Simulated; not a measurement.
Starting geometry of a relaxation: [borazine]+, multiplicity 2.

```xyz
12

B      0.9933    -1.0192    -0.0913
N      1.3603     0.2497     0.2622
B      0.3630     1.3286     0.3177
N     -0.9696     1.0407     0.1130
B     -1.4008    -0.2894    -0.2421
N     -0.3516    -1.3159    -0.3704
H      1.7859    -1.8868    -0.1685
H      2.3292     0.5080     0.3985
H      0.7374     2.4139     0.6073
H     -1.6208     1.7140     0.1409
H     -2.5461    -0.5240    -0.4073
H     -0.6804    -2.2196    -0.5601
```
Charge +1, spin multiplicity 2.

Method: B3LYP (VWN5)/def2-TZVP, unrestricted.

After 18 energy evaluations the energy has fallen by 51.4 kJ/mol and the intended bonds are there. The end point (Cs): minimum.

Final geometry:
Bond lengths (Å): B1–N2 1.436, B1–N6 1.440, B1–H7 1.178, N2–B3 1.494, N2–H8 1.018, B3–N4 1.414, B3–H9 1.182, N4–B5 1.412, N4–H10 1.012, B5–N6 1.496, B5–H11 1.182, N6–H12 1.018; angles (°): N2–B1–N6 111.8, N2–B1–H7 124.1, N6–B1–H7 123.9, B1–N2–B3 125.5, B1–N2–H8 117.6, B3–N2–H8 116.9, N2–B3–N4 116.6, N2–B3–H9 119.0, N4–B3–H9 124.3, B3–N4–B5 122.6, B3–N4–H10 118.2, B5–N4–H10 118.2, N4–B5–N6 116.4, N4–B5–H11 124.5, N6–B5–H11 119.0, B1–N6–B5 125.5, B1–N6–H12 117.6, B5–N6–H12 116.9.

No other multiplicity that converged ends lower. At the end point <S²> = 0.77. Bonds are judged by distance (1.2 times the sum of covalent radii, 1.32 for bridging hydrogen, 1.5 where pieces are held stiffly; atoms across a flat four-ring of two O, N, S or halogen bridges, and doubly bridged s-block atoms, are not joined).
